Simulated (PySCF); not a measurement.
Ga2(mu-F)2(F)4 (F6Ga2), SMILES [F][Ga]([F])[F].[Ga]([F])([F])[F] (of the two monomers; the molecule is their bridged dimer), neutral, multiplicity 1. Atoms are numbered in the order given.

```xyz
8

Ga     0.0000     0.0000     1.4740
Ga     0.0000     0.0000    -1.4740
F     -1.2246     0.0000     0.0000
F      0.0000    -1.5481     2.2489
F      0.0000     1.5481     2.2489
F      1.2246     0.0000     0.0000
F      0.0000    -1.5481    -2.2489
F      0.0000     1.5481    -2.2489
```
Charge 0, spin multiplicity 1.

Geometry: B3LYP-D3(BJ)/def2-SVP. The isomer is the one that the SMILES or the coordinates give; other isomers of the formula were not compared.

Two levels are set side by side: PBE/pcSseg-1 (PySCF) and HF/pcSseg-1 (PySCF). GIAO shifts against CFCl3 (¹⁹F) at the same level; non-relativistic, no solvent, atoms listed together averaged. Differences are taken from unrounded values.

```json
[
 {"quantity": "δ(¹⁹F) of F3, F6 (ppm)", "PBE": "-188.5"},
 {"quantity": "δ(¹⁹F) of F4, F5, F7, F8 (ppm)", "PBE": "-218.9"}
]
```

These are the PBE values. What does HF give? (An estimate is asked for; the answer gives what the named calculation found.)


```
quantity                            HF  PBE minus HF
------------------------------  ------  ------------
δ(¹⁹F) of F3, F6 (ppm)          -171.3         -17.2
δ(¹⁹F) of F4, F5, F7, F8 (ppm)  -200.7         -18.3
```

Rough cost on one machine, each run with all the roots and properties that it gave: HF against PBE within a factor of 2.
